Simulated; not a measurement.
The gradient vanishes at this geometry of [C2H5Si]+ (point group Cs).

```xyz
8

C      1.8567    -0.0529     0.2765
Si     0.2876    -0.2829    -0.2968
C     -1.4993     0.0780    -0.1801
H      2.3297    -0.8322     0.8756
H      2.5426     0.5903    -0.2763
H     -1.6204     1.1636    -0.2838
H     -2.0713    -0.4520    -0.9418
H     -1.8256    -0.2118     0.8268
```
Charge +1, spin multiplicity 1.

Problem. Is this stationary point a minimum or a saddle point for PBE0/def2-TZVP, unrestricted? Give the evidence from the Hessian.

Solution. Minimum. Vibrational wavenumbers (cm⁻¹): 92, 116, 216, 567, 653, 723 (the lowest ones). No other multiplicity that converged ends lower. At this point <S²> = 0.00.
